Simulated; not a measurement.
Results of a calculation; reference values are marked as such.
Question: These are the eigenvalues of the occupied orbitals of an atom or ion with whole-number occupations (eV). Code: a radial shooting solver on a logarithmic mesh with Libxc functionals. Model: scalar-relativistic Kohn-Sham, exchange-only LDA, spin-unpolarised, spherical densities, point nucleus.

| orbital | eigenvalue |
|---|---|
| 1s | -162255.1 |
| 2s | -32021.98 |
| 2p | -24991.56 |
| 3s | -8412.158 |
| 3p | -6519.578 |
| 3d | -5230.676 |
| 4s | -2304.836 |
| 4p | -1691.772 |
| 4d | -1200.924 |
| 4f | -720.5172 |
| 5s | -552.3555 |
| 5p | -352.2653 |
| 5d | -179.5980 |
| 6s | -83.3748 |
| 6p | -35.8860 |
| 5f | -22.1615 |
| 7s | -5.6643 |
| 6d | -2.0976 |

Which element is it, and in what charge state? The configuration may be excited.

Answer: Z = 105, dubnium, charge 0: Db in [Rn] 5f14 6d3 7s2. The list shows which subshells hold electrons but not how many an open one holds; the 1s level, -5962.8 hartree, gives Z - s = 109.2 by -(Z - s)^2/2, which with screening and relativity narrows Z to a few neighbours, and the depths of the outer levels then fix element, charge and occupations together.

The calculation behind this needed 0.22 s on one thread (processor not recorded).
